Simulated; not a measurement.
Lr14+, 89 electrons, occupied as [Xe] 4f14 5d10 5f8 6s1 6p2 (not the ground configuration).

Method: scalar-relativistic Kohn-Sham, LDA (Slater exchange, Perdew-Wang correlation), spin-polarised, spherical densities, finite nucleus; open shells are filled with parallel spins first (spin-orbit coupling, left out, can overturn this in heavy ions); Fermi nuclear charge, rms radius 5.95 fm (estimated from 0.836 A^(1/3) + 0.57 fm); computed with a radial shooting solver on a logarithmic mesh with Libxc functionals.

Energy parts (eV):
| part | energy |
|---|---|
| total | -1018053.43 |
| kinetic | 1265376.11 |
| electron-nucleus | -2616232.48 |
| Hartree | 347869.57 |
| exchange-correlation | -15066.63 |

Orbitals (lengths in bohr, moments of r in powers of bohr; <r^-3> diverges for s and p1/2):
orbital  occ.  eigenvalue (eV)  <r^-3>       <r^4>
1s up       1        -153913.7       -   1.047e-07
1s down     1        -153913.3       -   1.047e-07
2s up       1        -30338.84       -  0.00001347
2s down     1        -30338.55       -  0.00001347
2p up       3        -24100.85   78050  0.00001404
2p down     3        -24100.53   78050  0.00001404
3s up       1        -8130.228       -   0.0004743
3s down     1        -8128.679       -   0.0004743
3p up       3        -6441.336   19810   0.0006263
3p down     3        -6439.699   19810   0.0006262
3d up       5        -5224.322    1955   0.0004930
3d down     5        -5222.942    1956   0.0004929
4s up       1        -2399.744       -    0.009069
4s down     1        -2398.474       -    0.009065
4p up       3        -1850.276    5534     0.01350
4p down     3        -1849.042    5534     0.01348
4d up       5        -1386.667   508.7     0.01646
4d down     5        -1385.314   508.9     0.01642
4f up       7        -927.3064   118.4     0.01604
4f down     7        -925.5849   118.4     0.01597
5s up       1        -767.7220       -      0.1389
5s down     1        -763.2045       -      0.1377
5p up       3        -587.1730    1509      0.2333
5p down     3        -581.7843    1521      0.2306
5d up       5        -422.3612   121.9      0.3964
5d down     5        -416.2318   123.2      0.3904
6s up       1        -309.7686       -       1.933
6s down     0        -302.0824       -       1.956
5f up       7        -265.6044   20.67      0.8802
5f down     1        -258.6786   21.01      0.8725
6p up       2        -252.2727   411.4       3.336
6p down     0        -245.0447   403.2       3.449

The highest occupied level is 6p up at -252.27 eV. The configuration is held as typed, so some empty levels lie below it. Summed over all electrons, <r^2> = 22.14 bohr^2, which gives a Langevin (diamagnetic) susceptibility term of -17.5 x 10^-6 cm^3/mol. The density falls to 0.001 e/bohr^3 at r = 2.27 bohr.

Run time: the run behind this took 0.33 s on one thread (processor not recorded).
